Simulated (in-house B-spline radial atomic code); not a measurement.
A run on Dy- that did not converge. Method: scalar-relativistic (X2C) BHandHLYP, spin-polarised, spherical fractional occupations, Fermi nucleus of rms radius 5.2218 fm; computed with a B-spline radial code for spherical atoms.

Command:
```bash
python run_scf.py task.json out
```
Settings (nuclear radius in fm, mass in u):
```
Z                66
configuration    [Xe] 4f11 6s2
hamiltonian      x2c
method           bhandhlyp
spin_polarised   True
nucleus          fermi
rms_radius       5.2218
atomic_mass      163.92918
speed_of_light   137.035999084
```

First and last ten iterations of the last attempt (damped for 15 steps, keeping 80 % of the old Fock matrix, then DIIS):
```
 iter        energy (Eh)    residual
    1      -12102.739795    7.79e-01
    2      -12103.214862    1.41e+00
    3      -12128.655509    9.11e-01
    4      -12142.663476    5.68e-01
    5      -12149.877536    3.64e-01
    6      -12153.310462    2.38e-01
    7      -12154.816166    1.54e-01
    8      -12155.445219    9.30e-02
    9      -12155.725541    6.16e-02
   10      -12151.756492    2.42e-01
  111      -12152.011910    1.98e-01
  112      -12151.997498    1.98e-01
  113      -12151.967399    1.99e-01
  114      -12152.076816    1.95e-01
  115      -12155.364257    9.70e-02
  116      -12155.489851    8.65e-02
  117      -12152.475923    1.79e-01
  118      -12152.586723    1.74e-01
  119      -12152.604082    1.73e-01
  120      -12152.612982    1.73e-01
 not converged after 120 iterations
```

The smallest residual met was 6.2e-02; the threshold is about 7e-07. No energy from this run should be used.Radii and densities under X2C are those of the two-component orbitals, without the picture-change correction, which makes inner s shells of heavy atoms about 5 % too small.

The calculation behind this lasted 4.4 s of wall time on one thread (processor not recorded).
